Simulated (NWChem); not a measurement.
System: C2H6Al2Cl4; SMILES of its parts [Cl][Al]([Cl])[CH3].[Cl][Al]([CH3])[Cl]

Output (shortened):

```
             Northwest Computational Chemistry Package (NWChem) 7.3.0
             --------------------------------------------------------

 C1  symmetry detected

                             Geometry "geometry" -> ""
                             -------------------------

 Output coordinates in angstroms (scale by  1.889725989 to convert to a.u.)

  No.       Tag          Charge          X              Y              Z
 ---- ---------------- ---------- -------------- -------------- --------------
    1 Al                  13.0000     0.00002892     1.27688801     0.00000408
    2 Al                  13.0000     0.00002777    -1.27683999     0.00000454
    3 C                    6.0000    -0.11342133     0.00002743     1.66375349
    4 H                    1.0000     0.43026130     0.84713806     2.12808842
    5 H                    1.0000     0.43104405    -0.84666694     2.12793725
    6 H                    1.0000    -1.14250574    -0.00037863     2.05110753
    7 Cl                  17.0000     1.81399006     2.35008448     0.02199748
    8 Cl                  17.0000    -1.81408815     2.34980953    -0.02200825
    9 C                    6.0000     0.11369490     0.00002759    -1.66372344
   10 H                    1.0000    -0.43069396    -0.84666704    -2.12799565
   11 H                    1.0000     1.14284315    -0.00038135    -2.05091161
   12 H                    1.0000    -0.42990735     0.84713996    -2.12814751
   13 Cl                  17.0000     1.81395019    -2.35012152     0.02185857
   14 Cl                  17.0000    -1.81405327    -2.34983947    -0.02186961

 Effective nuclear repulsion energy (a.u.)     900.3784147998

  pbe96 is a nonlocal functional; adding pw91lda local functional.

                                 NWChem DFT Module
                                 -----------------

 Summary of "ao basis" -> "ao basis" (spherical)
 ------------------------------------------------------------------------------
       Tag                 Description            Shells   Functions and Types
 ---------------- ------------------------------  ------  ---------------------
 Al                          6-31g*                  8       18   4s3p1d
 C                           6-31g*                  6       14   3s2p1d
 H                           6-31g*                  2        2   2s
 Cl                          6-31g*                  8       18   4s3p1d

            General Information
            -------------------
          SCF calculation type: DFT
          Wavefunction type:  closed shell.
          No. of atoms     :    14
          No. of electrons :   112
           Alpha electrons :    56
            Beta electrons :    56
          Charge           :     0
          Spin multiplicity:     1
          Use of symmetry is: off; symmetry adaption is: off
          Maximum number of iterations: 150
          AO basis - number of functions:   148
                     number of shells:    72
          Convergence on energy requested:  1.00D-06
          Convergence on density requested:  1.00D-05
          Convergence on gradient requested:  5.00D-04

              XC Information
              --------------
                     Hartree-Fock (Exact) Exchange  1.000
                     LC-wPBE(h)Exchange Functional  0.800
            Perdew 1991 LDA Correlation Functional  1.000 local
           PerdewBurkeErnz. Correlation Functional  1.000 non-local

           Range-Separation Parameters
           ---------------------------
           Alpha           :  0.20
           Beta            :  0.80
           Gamma           :  0.20
           Short-Range HF  :     F

             Grid Information
             ----------------
          Grid used for XC integration:  medium
          Radial quadrature: Mura-Knowles
          Angular quadrature: Lebedev.
          Tag              B.-S. Rad. Rad. Pts. Rad. Cut. Ang. Pts.
          ---              ---------- --------- --------- ---------
          Al                  1.25       88          11.0       590
          C                   0.70       49          10.0       434
          H                   0.35       45          11.0       434
          Cl                  1.00       88          13.0       590
          Grid pruning is: on
          Number of quadrature shells:   896
          Spatial weights used:  Erf1

      Superposition of Atomic Density Guess
      -------------------------------------

 Sum of atomic energies:       -2399.82953580

      Non-variational initial energy
      ------------------------------

 Total energy =   -2402.879424
 1-e energy   =   -5113.648210
 2-e energy   =    1810.390371
 HOMO         =      -0.342646
 LUMO         =       0.027938

   convergence    iter        energy       DeltaE   RMS-Dens  Diis-err
 ---------------- ----- ----------------- --------- --------- ---------
 d= 0,ls=0.0,diis     1  -2404.7119107625 -3.31D+03  8.83D-03  7.45D-01
 d= 0,ls=0.0,diis     2  -2404.7779586976 -6.60D-02  3.57D-03  2.07D-01
 d= 0,ls=0.0,diis     3  -2404.8069118884 -2.90D-02  8.43D-04  1.57D-02
 d= 0,ls=0.0,diis     4  -2404.8092784401 -2.37D-03  1.25D-04  3.70D-04
 d= 0,ls=0.0,diis     5  -2404.8093328488 -5.44D-05  4.82D-05  3.91D-05
  Resetting Diis
 d= 0,ls=0.0,diis     6  -2404.8093395741 -6.73D-06  8.18D-06  7.10D-07
 d= 0,ls=0.0,diis     7  -2404.8093397096 -1.35D-07  1.58D-06  1.70D-08

         Total DFT energy =    -2404.809339709569
      One electron energy =    -5118.448771156506
           Coulomb energy =     1976.070440050741
    Exchange-Corr. energy =     -162.809423403602
 Nuclear repulsion energy =      900.378414799798

 Numeric. integr. density =      112.000042402073

                       DFT Final Molecular Orbital Analysis
                       ------------------------------------

 Vector   54  Occ=2.000000D+00  E=-4.109432D-01
              MO Center= -6.4D-04,  9.3D-04, -3.4D-05, r^2= 8.0D+00
   Bfn.  Coefficient  Atom+Function         Bfn.  Coefficient  Atom+Function
  ----- ------------  ---------------      ----- ------------  ---------------
    41      0.187449   3 C  pz               97      0.187435   9 C  pz
    65      0.183163   7 Cl pz               83      0.183482   8 Cl pz
   121      0.182812  13 Cl pz              139      0.183130  14 Cl pz
    64     -0.176621   7 Cl py               82      0.176607   8 Cl py
   120      0.176631  13 Cl py              138     -0.176616  14 Cl py

 Vector   55  Occ=2.000000D+00  E=-4.097998D-01
              MO Center= -6.2D-04,  1.3D-03,  4.8D-05, r^2= 8.0D+00
   Bfn.  Coefficient  Atom+Function         Bfn.  Coefficient  Atom+Function
  ----- ------------  ---------------      ----- ------------  ---------------
    64      0.201744   7 Cl py               82     -0.201787   8 Cl py
   120     -0.201663  13 Cl py              138      0.201706  14 Cl py
    41      0.187540   3 C  pz               97      0.187524   9 C  pz
    63     -0.169256   7 Cl px               81     -0.169229   8 Cl px
   119     -0.169163  13 Cl px              137     -0.169135  14 Cl px

 Vector   56  Occ=2.000000D+00  E=-4.061845D-01
              MO Center= -4.1D-04, -3.7D-04, -9.6D-06, r^2= 9.8D+00
   Bfn.  Coefficient  Atom+Function         Bfn.  Coefficient  Atom+Function
  ----- ------------  ---------------      ----- ------------  ---------------
    64      0.278117   7 Cl py               82     -0.278229   8 Cl py
   120      0.278155  13 Cl py              138     -0.278267  14 Cl py
    63     -0.241785   7 Cl px               81     -0.241773   8 Cl px
   119      0.241836  13 Cl px              137      0.241822  14 Cl px
    68      0.155116   7 Cl py               86     -0.155171   8 Cl py

 Vector   57  Occ=0.000000D+00  E= 5.806717D-02
              MO Center=  6.2D-05, -1.5D-02,  6.9D-05, r^2= 6.1D+00
   Bfn.  Coefficient  Atom+Function         Bfn.  Coefficient  Atom+Function
  ----- ------------  ---------------      ----- ------------  ---------------
    28     -0.965975   2 Al s                10      0.953180   1 Al s
     6      0.650867   1 Al s                24     -0.653384   2 Al s
    52     -0.425635   4 H  s               112     -0.425637  12 H  s
    54      0.422213   5 H  s               108      0.422153  10 H  s
   122      0.229333  13 Cl s               140      0.229325  14 Cl s

 Vector   58  Occ=0.000000D+00  E= 5.988874D-02
              MO Center=  1.0D-02,  1.2D-04, -1.0D-02, r^2= 5.5D+00
   Bfn.  Coefficient  Atom+Function         Bfn.  Coefficient  Atom+Function
  ----- ------------  ---------------      ----- ------------  ---------------
    11      0.535178   1 Al px               29      0.535145   2 Al px
    56      0.469088   6 H  s               110     -0.467254  11 H  s
     7      0.356586   1 Al px               25      0.356565   2 Al px
    66     -0.315205   7 Cl s               122     -0.315135  13 Cl s
    84      0.306283   8 Cl s               140      0.306345  14 Cl s

 Vector   59  Occ=0.000000D+00  E= 5.996022D-02
              MO Center= -1.0D-02,  1.5D-02,  1.0D-02, r^2= 9.5D+00
   Bfn.  Coefficient  Atom+Function         Bfn.  Coefficient  Atom+Function
  ----- ------------  ---------------      ----- ------------  ---------------
    10      0.948503   1 Al s                28      0.934834   2 Al s
    42     -0.607694   3 C  s                98     -0.601717   9 C  s
    12      0.445445   1 Al py               30     -0.447587   2 Al py
    84     -0.363815   8 Cl s               140     -0.360476  14 Cl s
    66     -0.356149   7 Cl s               122     -0.352811  13 Cl s

     Multipole analysis of the density
     ---------------------------------

     L   x y z        total         alpha         beta         nuclear
     -   - - -        -----         -----         ----         -------
     0   0 0 0     -0.000000    -56.000000    -56.000000    112.000000

     1   1 0 0      0.000216      0.000108      0.000108      0.000000
     1   0 1 0      0.000059      0.000030      0.000030      0.000000
     1   0 0 1      0.000011      0.000006      0.000006     -0.000000

     2   2 0 0    -74.756393   -443.181377   -443.181377    811.606362
     2   1 1 0      0.000005      0.000003      0.000003     -0.000002
     2   1 0 1      0.137061      1.112327      1.112327     -2.087593
     2   0 2 0    -78.400474   -790.511670   -790.511670   1502.622866
     2   0 1 1     -0.000002     -0.000002     -0.000002      0.000002
     2   0 0 2    -58.491678   -135.978803   -135.978803    213.465929

                                 NWChem DFT Module
                                 -----------------

            General Information
            -------------------
          SCF calculation type: DFT
          Wavefunction type:  spin polarized.
          No. of atoms     :    14
          No. of electrons :   111
           Alpha electrons :    56
            Beta electrons :    55
          Charge           :     1
          Spin multiplicity:     2
          Use of symmetry is: off; symmetry adaption is: off
          Maximum number of iterations: 150
          This is a Direct SCF calculation.
          AO basis - number of functions:   148
                     number of shells:    72
          Convergence on energy requested:  1.00D-06
          Convergence on density requested:  1.00D-05
          Convergence on gradient requested:  5.00D-04

              XC Information
              --------------
                     Hartree-Fock (Exact) Exchange  1.000
                     LC-wPBE(h)Exchange Functional  0.800
            Perdew 1991 LDA Correlation Functional  1.000 local
           PerdewBurkeErnz. Correlation Functional  1.000 non-local

           Range-Separation Parameters
           ---------------------------
           Alpha           :  0.20
           Beta            :  0.80
           Gamma           :  0.20
           Short-Range HF  :     F

             Grid Information
             ----------------
          Grid used for XC integration:  medium
          Radial quadrature: Mura-Knowles
          Angular quadrature: Lebedev.
          Tag              B.-S. Rad. Rad. Pts. Rad. Cut. Ang. Pts.
          ---              ---------- --------- --------- ---------
          Al                  1.25       88          11.0       590
          C                   0.70       49          10.0       434
          H                   0.35       45          11.0       434
          Cl                  1.00       88          13.0       590
          Grid pruning is: on
          Number of quadrature shells:   896
          Spatial weights used:  Erf1

      Superposition of Atomic Density Guess
      -------------------------------------

 Sum of atomic energies:       -2399.82953580

 Renormalizing density from     112.00 to    111

      Non-variational initial energy
      ------------------------------

 Total energy =   -2389.405927
 1-e energy   =   -5067.990637
 2-e energy   =    1778.206295
 HOMO         =      -0.551123
 LUMO         =      -0.169282

[...]
```

Level: LRC-wPBEh/6-31G* (spherical d), vertical spin-unrestricted ions. Coordinates come from a PBE0/def2-SVP optimisation. No frequency run checked for a minimum.

### Question
Which NWChem input produces such a log?

### Answer
One answer among several that fit: the input that was run:
```
start job
memory heap 200 mb stack 900 mb global 1100 mb
geometry units angstroms noautoz
  Al     0.000034     1.276568     0.000012
  Al     0.000035    -1.277160     0.000012
  C     -0.171481    -0.000293     1.658781
  H      0.355644     0.846818     2.141830
  H      0.356433    -0.846987     2.141706
  H     -1.213472    -0.000700     2.009940
  Cl     1.812118     2.349766     0.085376
  Cl    -1.812207     2.349488    -0.085376
  C      0.171766    -0.000292    -1.658728
  H     -0.356067    -0.846987    -2.141739
  H      1.213815    -0.000700    -2.009719
  H     -0.355277     0.846820    -2.141863
  Cl     1.812087    -2.350440     0.085235
  Cl    -1.812173    -2.350161    -0.085237
end
basis spherical
  * library 6-31g*
end
dft
  xc xwpbe 0.80 cpbe96 1.0 hfexch 1.00
  cam 0.2 cam_alpha 0.2 cam_beta 0.8
  iterations 150
  vectors input atomic output neutral.movecs
end
task dft energy
charge 1
dft
  odft
  mult 2
  vectors input atomic output cation.movecs
end
task dft energy
```
